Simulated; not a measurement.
Consider the substitution at a C–O bond: `C[O][SnH2][F]` + `BN[SiH2][SiH3]` → `BN(C)[SiH2][SiH3]` + `[OH][SnH2][F]`.

Isolated molecules relaxed with PBE0-D4/def2-TZVP; ΔE leaves out vibrations. CCSD(T)/CBS adds triple-zeta CCSD(T) − MP2 to the extrapolated MP2 energy (def2 sets, frozen cores). DFT in def2-TZVPP. def2 core potentials past Kr. For Sn outer-core shells are correlated without core-valence functions, which leaves a few kJ/mol of doubt a bond. Each species was taken in one conformer, which may not be the lowest.

| level | ΔE (kJ/mol) |
| --- | --- |
| PBE-D4 | -29.6 |
| CAM-B3LYP-D4 | -25.1 |
| HF/def2-SVP | -7.1 |
| HF/def2-QZVPP | -11.7 |

Task: What does CCSD(T)/CBS give? (Estimate.)

Result: the program gave: -30.3 kJ/mol. The listed levels differ from it by 0.7, 5.2, 23.2, 18.6 kJ/mol.

Largest T1 diagnostic among the species: 0.014.

In def2-TZVPP, CCSD(T) changes the Hartree–Fock value by −18.3 kJ/mol (the triples alone add −2.3 kJ/mol) and MP2 changes it by −22.6 kJ/mol. From BLYP to BHLYP (50 % exact exchange), in def2-TZVPP and without D4, ΔE moves by −3.3 kJ/mol. At CCSD(T), def2-SVP lies +6.6 kJ/mol from the extrapolated value and def2-TZVPP +0.1 kJ/mol.

CCSD(T)/CBS has its own doubt, a few kJ/mol and more with outer-core shells, so smaller differences from it don't rank the levels.

Wall times of runs on species here (6 to 15 atoms): PBE-D4/def2-TZVPP single point (4 runs), 1.4 to 3.7 s each; PBE0-D4/def2-TZVP vibrational analysis (4 runs), 45 s to 4.5 min each. They ran on 2 to 4 threads of various AMD EPYC and Arm Neoverse processors (where recorded). Some hosts were shared with other jobs. The program was a development build.
